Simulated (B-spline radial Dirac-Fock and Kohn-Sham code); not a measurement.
# Magnetic form factor of the 5f shell of Ac

System: neutral actinium, [Rn] 5f1 7s2 (not the ground configuration).

Calculated with a radial atomic solver, using Dirac-Fock orbitals of the configuration average with a finite nucleus. ⟨j_K⟩ is the integral of the 5f radial density with the spherical Bessel function j_K(4πsr), s = sin θ/λ.

Hund's rules give S = 1/2, L = 3, J = 5/2 for 5f1, so g = 0.857, and the dipole approximation is F = ⟨j0⟩ + C₂⟨j2⟩ with C₂ = (2 − g)/g = 1.333.

| s (Å⁻¹) | ⟨j0⟩ | ⟨j2⟩ | ⟨j4⟩ | ⟨j6⟩ | F (dipole) |
| --- | --- | --- | --- | --- | --- |
| 0 | 1.0000 | 0.0000 | 0.0000 | 0.0000 | 1.0000 |
| 0.05 | -0.0397 | 0.0702 | 0.1167 | 0.0706 | 0.0539 |
| 0.1 | 0.0021 | -0.0008 | 0.0095 | 0.0292 | 0.0011 |
| 0.15 | 0.0006 | 0.0005 | 0.0010 | 0.0044 | 0.0013 |
| 0.2 | 0.0004 | 0.0004 | 0.0005 | 0.0011 | 0.0009 |
| 0.25 | 0.0002 | 0.0003 | 0.0003 | 0.0005 | 0.0006 |
| 0.3 | 0.0001 | 0.0003 | 0.0002 | 0.0003 | 0.0004 |
| 0.35 | 0.0000 | 0.0002 | 0.0002 | 0.0002 | 0.0003 |
| 0.4 | 0.0000 | 0.0002 | 0.0002 | 0.0001 | 0.0002 |
| 0.45 | 0.0000 | 0.0001 | 0.0001 | 0.0001 | 0.0002 |
| 0.5 | 0.0000 | 0.0001 | 0.0001 | 0.0001 | 0.0001 |
| 0.6 | 0.0000 | 0.0001 | 0.0001 | 0.0001 | 0.0001 |
| 0.7 | 0.0000 | 0.0000 | 0.0001 | 0.0001 | 0.0000 |
| 0.8 | 0.0000 | 0.0000 | 0.0001 | 0.0001 | 0.0000 |
| 0.9 | 0.0000 | 0.0000 | 0.0000 | 0.0001 | 0.0000 |
| 1 | 0.0000 | 0.0000 | 0.0000 | 0.0000 | 0.0000 |
| 1.1 | 0.0000 | 0.0000 | 0.0000 | 0.0000 | 0.0000 |
| 1.2 | 0.0000 | 0.0000 | 0.0000 | 0.0000 | 0.0000 |
| 1.4 | 0.0000 | 0.0000 | 0.0000 | 0.0000 | 0.0000 |
| 1.6 | 0.0000 | 0.0000 | 0.0000 | 0.0000 | 0.0000 |

Radial moments of the shell: ⟨r²⟩ = 335.3, ⟨r⁴⟩ = 164700, ⟨r⁶⟩ = 1.081e+08 in powers of bohr.
